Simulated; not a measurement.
Reactions of C₃H₇NSi (`C=C[SiH]1CN1`).

Gas-phase electronic energies from the program, PBE0-D4/def2-TZVP geometries. CCSD(T)/CBS adds triple-zeta CCSD(T) − MP2 to the extrapolated MP2 energy (def2 sets, frozen cores). This one scheme is used for every species, atoms too. Functionals use def2-TZVPP. B3LYP here is the variant with VWN-RPA as its local correlation; programs differ in this. Open shells (•) are unrestricted, without spin–orbit coupling. Spin–orbit coupling would lower the free atoms: a little for C, Si. One conformer a species, not always the lowest.

```json
{"reaction": "`C=C[SiH]1CN1` → `NC1=C[SiH2]C1`", "MP2/CBS(def2) (kJ/mol)": "-70", "B3LYP-D4 (kJ/mol)": "-62", "ωB97M-V (kJ/mol)": "-68"}
{"reaction": "`C=C[SiH]1CN1` → 3 C• + 7 H• + N• + Si•", "MP2/CBS(def2) (kJ/mol)": "4643", "B3LYP-D4 (kJ/mol)": "4594", "ωB97M-V (kJ/mol)": "4603"}
{"reaction": "`C=C[SiH]1CN1` + H₂S → `S[SiH]1CN1` + `C=C`", "MP2/CBS(def2) (kJ/mol)": "-65", "B3LYP-D4 (kJ/mol)": "-60", "ωB97M-V (kJ/mol)": "-62"}
{"reaction": "`C=C[SiH]1CN1` + HCl → `Cl[SiH]1CN1` + `C=C`", "MP2/CBS(def2) (kJ/mol)": "-99", "B3LYP-D4 (kJ/mol)": "-96", "ωB97M-V (kJ/mol)": "-99"}
{"reaction": "`C=C[SiH]1CN1` + `CS(C)(=O)=O` → `C=CCS(C)(=O)=O` + `C1N[SiH2]1`", "MP2/CBS(def2) (kJ/mol)": "30", "B3LYP-D4 (kJ/mol)": "30", "ωB97M-V (kJ/mol)": "30"}
{"reaction": "`C=C[SiH]1CN1` + `C=C(C)CS` → `SC[SiH]1CN1` + `C=CC(=C)C`", "MP2/CBS(def2) (kJ/mol)": "-23", "B3LYP-D4 (kJ/mol)": "-23", "ωB97M-V (kJ/mol)": "-21"}
{"reaction": "`C=C[SiH]1CN1` → `CC([SiH3])=C=N`", "MP2/CBS(def2) (kJ/mol)": "-7", "B3LYP-D4 (kJ/mol)": "-28", "ωB97M-V (kJ/mol)": "-12"}
{"reaction": "`C=C[SiH]1CN1` → `C#C[SiH2]CN`", "MP2/CBS(def2) (kJ/mol)": "18", "B3LYP-D4 (kJ/mol)": "27", "ωB97M-V (kJ/mol)": "30"}
{"reaction": "`C=C[SiH]1CN1` + `F[SiH2]OP` → `P[SiH]1CN1` + `C=CO[SiH2]F`", "MP2/CBS(def2) (kJ/mol)": "36", "B3LYP-D4 (kJ/mol)": "29", "ωB97M-V (kJ/mol)": "32"}
{"reaction": "`C=C[SiH]1CN1` + H₂O → `O[SiH]1CN1` + `C=C`", "MP2/CBS(def2) (kJ/mol)": "-99", "B3LYP-D4 (kJ/mol)": "-102", "ωB97M-V (kJ/mol)": "-105"}
```

Q: Give the CCSD(T)/CBS values in the same order. (Estimate.)

A: Computed: -63, 4578, -62, -96, 30, -22, -7, 22, 33, -100 kJ/mol.

Largest T1 diagnostic: 0.015, for `CS(C)(=O)=O`.

Wall-clock times of runs on species here (2 to 15 atoms): PBE0-D4/def2-TZVPP single point (20 runs), 0.2 to 9.5 s each on 2 to 4 threads, plus one NVIDIA H100 GPU for one of the runs; B97M-V/def2-TZVPP single point (15 runs), 0.55 to 14 s each on 2 to 4 threads, plus one NVIDIA H100 GPU for one of the runs; PBE0-D4/def2-TZVP relaxation (20 runs), 0.6 to 60 s each on 2 to 4 threads, plus one NVIDIA H100 GPU for one of the runs; PBE0-D4/def2-TZVP vibrational analysis (15 runs), 0.8 s to 3.3 min each on 2 to 4 threads, plus one NVIDIA H100 GPU for one of the runs. They ran on various AMD EPYC, Arm Neoverse and Intel Xeon processors (where recorded). Some hosts and some GPUs were shared, so the times are rough. The program was a development build.
